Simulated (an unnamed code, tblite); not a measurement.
Cost and result up the ladder for Ag(CO)(SeMe) (C₂H₃AgOSe) (8 atoms). Charge 0, multiplicity 1. Geometry: PBE-D4/def2-SVP.

Cartesian coordinates in Å:
```
Ag 0.928 0.834 0.917
C 1.672 0.649 2.769
O 2.083 0.514 3.831
Se 0.059 1.100 -1.320
C -1.029 -0.549 -1.506
H -0.402 -1.453 -1.406
H -1.466 -0.524 -2.522
H -1.847 -0.571 -0.763
```

The unnamed code on 4 threads of Arm Neoverse V1 on a shared host; xTB runs through tblite. Times are rough, summed over both states, and most runs start from the orbitals of an earlier one. RPA@PBE/def2-TZVP serves as the yardstick here, not as an exact answer. Differences are given only for rows in sets of like size (and for xTB, whose basis is part of the method), since another set adds its own error. The other state is a triplet at its own geometry.

In the def2 sets Ag takes a core potential; there is no spin–orbit coupling. The xTB rows come from tblite. B3LYP takes the VWN-RPA correlation. Correlated methods freeze 12 core orbitals; core or outer-core shells of Ag, Se are correlated, in sets that lack core-valence functions. The rows differ in basis, and correlated rows in double-zeta sets carry the largest basis error.

Second-order perturbation terms are unreliable where d shells bring near-degenerate states, and here MP2/def2-TZVP lies more than 0.4 eV from the median of the functionals without such a term.

Correlated methods converge slowly with the basis, most of all in double-zeta sets (MP2 moves by 0.09 eV from def2-SVP to def2-TZVP here).

xTB has no spin-polarisation term.

| level | functions | wall time |
| --- | --- | --- |
| GFN1-xTB | 36 | – |
| GFN2-xTB | 33 | – |
| PBE-D4/def2-TZVP | 199 | 6.8 s |
| MP2/def2-TZVP | 199 | 9.7 s |
| B3LYP-D4/def2-TZVP | 199 | 10 s |
| PBE0-D4/def2-TZVP (with forces) | 199 | 12 s |
| HF/def2-TZVP | 199 | 13 s |
| CAM-B3LYP-D4/def2-TZVP | 199 | 14 s |
| RPA@PBE/def2-TZVP | 199 | 15 s |
| r2SCAN-D4/def2-TZVP | 199 | 16 s |
| r2SCAN0-D4/def2-TZVP | 199 | 19 s |
| B97M-V/def2-TZVP | 199 | 30 s |
| CCSD(T)/def2-SVP | 120 | 2.4 min |

Q: Estimate what each level gives for the triplet − singlet (eV).

A: 
```csv
level,triplet − singlet (eV),difference from RPA@PBE/def2-TZVP (eV),remarks
GFN1-xTB,2.24,-0.30,–
GFN2-xTB,2.21,-0.34,–
PBE-D4/def2-TZVP,2.37,-0.17,–
MP2/def2-TZVP,3.02,0.48,test for broken spin undecided (singlet)
B3LYP-D4/def2-TZVP,2.39,-0.16,–
PBE0-D4/def2-TZVP (with forces),2.44,-0.11,–
HF/def2-TZVP,2.06,-0.49,–
CAM-B3LYP-D4/def2-TZVP,2.49,-0.06,–
RPA@PBE/def2-TZVP,2.55,0.00,–
r2SCAN-D4/def2-TZVP,2.39,-0.15,–
r2SCAN0-D4/def2-TZVP,2.40,-0.14,–
B97M-V/def2-TZVP,2.39,-0.15,–
CCSD(T)/def2-SVP,2.66,–,–
```
